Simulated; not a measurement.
PBE against PBE0 for C2H6GaN (SMILES C/N=[CH]\[GaH2]), multiplicity 1. Each level is taken at its own relaxed geometries (where no basis is named, def2-TZVP; DFT functionals carry a dispersion term only where D3 is named).

The structure compared is the lowest at PBE0 among those that both levels reach and that pass the checks made (modes over 15 cm⁻¹, clear bonding, no singlet with degenerate open orbitals and, where defined, T1 under 0.022 for singlets or 0.03 for open shells and <S²> within 0.1 of the pure value). Its geometry at PBE0:

```xyz
10

C     -0.8853    -0.1249     1.1882
N     -0.4373     1.1273     0.6563
C      0.3144     1.1112    -0.3595
Ga     0.9542    -0.5306    -1.3193
H     -0.5643    -0.2249     2.2287
H     -0.5065    -1.0077     0.6276
H     -1.9779    -0.1647     1.1792
H      0.6277     2.0978    -0.7256
H      2.3295    -1.1869    -0.9327
H      0.1455    -1.0966    -2.5430
```
Charge 0, spin multiplicity 1.

```
quantity                                 PBE   PBE0  PBE − PBE0
-------------------------------------  -----  -----  ----------
mean C–Ga bond (Å)                     2.023  2.007      +0.016
mean C–H bond (Å)                      1.108  1.099      +0.008
mean Ga–H bond (Å)                     1.583  1.572      +0.011
shortest N–C bond (Å)                  1.274  1.264      +0.010
longest N–C bond (Å)                   1.442  1.432      +0.009
highest mode (cm⁻¹)                     3027   3114         -88
harmonic zero-point energy (kcal/mol)  42.80  44.41       -1.61
```

The ab initio and DFT runs are restricted. Only some starts were tried; other isomers or loose complexes may lie lower. Modes are matched by rank, not by symmetry. 

PBE0 is itself an approximate functional, so these are differences between two approximations. Differences are taken before rounding.
The multiplicity was held at 1; other spin states were not compared, and one may lie lower.
Bonds are judged by distance (1.2 times the sum of covalent radii, 1.32 for bridging hydrogen, 1.5 where pieces are held stiffly; atoms across a flat four-ring of two O, N, S or halogen bridges, and doubly bridged s-block atoms, are not joined).
